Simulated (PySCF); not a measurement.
Computed vibrations of Dy(amd)3

Dy(amd)3 (singlet in the valence; each metal's 4f electrons, 9 of them, lie in its core potential, out of spins and levels). PySCF 2.14.0, RKS B3LYP, Dy lcecp-1-SVP with ECP55, N def2-SVP, C def2-SVP, H def2-SVP; non-relativistic Hamiltonian with scalar-relativistic core potentials where named; density fitting; no spin-orbit coupling. Central differences of gradients.

```xyz
19

Dy    0.0000    0.0000    0.0000
N     2.1250    0.3842    1.0701
N     2.1250   -0.3842   -1.0701
C     2.8059    0.0000    0.0000
H     3.9157    0.0000    0.0000
H     2.6929    0.6632    1.8629
H     2.6929   -0.6632   -1.8629
N    -1.3952    1.6482    1.0701
N    -0.7297    2.0324   -1.0701
C    -1.4030    2.4300    0.0000
H    -1.9578    3.3911    0.0000
H    -1.9208    2.0005    1.8629
H    -0.7721    2.6637   -1.8629
N    -0.7298   -2.0324    1.0701
N    -1.3952   -1.6482   -1.0701
C    -1.4030   -2.4300    0.0000
H    -1.9578   -3.3910    0.0000
H    -0.7721   -2.6637    1.8629
H    -1.9208   -2.0005   -1.8629
```

Run from Python with OMP_NUM_THREADS=4. Where DIIS fails, smearing, a level shift and second-order steps follow.
It took 7 min on 4 threads of Arm Neoverse V1, on a shared host.

What are the harmonic wavenumbers and infrared intensities?

Modes are labelled in D3; negative numbers are unstable modes, those under 60 cm⁻¹ near the noise; a finer grid moves soft modes by up to 10 cm⁻¹.
| cm⁻¹ | km/mol | symmetry |
| --- | --- | --- |
| 54 | 3.0 | e |
| 54 | 3.0 | e |
| 56 | 0.0 | a1 |
| 63 | 2.3 | e |
| 63 | 2.3 | e |
| 67 | 1.0 | a2 |
| 141 | 18.0 | a2 |
| 208 | 66.5 | e |
| 208 | 66.5 | e |
| 272 | 22.5 | a2 |
| 285 | 0.0 | a1 |
| 294 | 97.4 | e |
| 294 | 97.4 | e |
| 304 | 44.5 | e |
| 304 | 44.5 | e |
| 548 | 0.0 | a1 |
| 554 | 0.0 | e |
| 554 | 0.0 | e |
| 705 | 22.1 | e |
| 705 | 22.1 | e |
| 730 | 27.6 | a2 |
| 734 | 145.0 | e |
| 734 | 145.0 | e |
| 741 | 0.0 | a1 |
| 1041 | 0.0 | a2 |
| 1042 | 0.8 | e |
| 1042 | 0.8 | e |
| 1135 | 23.0 | e |
| 1135 | 23.0 | e |
| 1144 | 210.8 | a2 |
| 1155 | 4.2 | e |
| 1155 | 4.2 | e |
| 1157 | 0.0 | a1 |
| 1306 | 29.1 | e |
| 1306 | 29.1 | e |
| 1313 | 374.7 | a2 |
| 1429 | 122.0 | e |
| 1429 | 122.0 | e |
| 1431 | 0.0 | a1 |
| 1628 | 45.0 | e |
| 1628 | 45.0 | e |
| 1646 | 609.8 | a2 |
| 3004 | 165.2 | e |
| 3004 | 165.2 | e |
| 3005 | 0.0 | a1 |
| 3615 | 6.7 | e |
| 3615 | 6.7 | e |
| 3615 | 105.3 | a2 |
| 3617 | 12.3 | e |
| 3617 | 12.3 | e |
| 3617 | 0.0 | a1 |

Is this a minimum?

Yes, within the noise of the softest modes. Ideal gas at 298.15 K and 1 bar: S = 502.1 J/(mol K), Cp = 196.2 J/(mol K), H − H(0 K) = 38.0 kJ/mol (rigid rotor, harmonic modes, spin degeneracy alone, that of the 4f electrons in the core included; the modes under 60 cm⁻¹ make these uncertain).

An lcecp potential fixes the number of 4f electrons, so in runs with it no electron can move into or out of that shell.
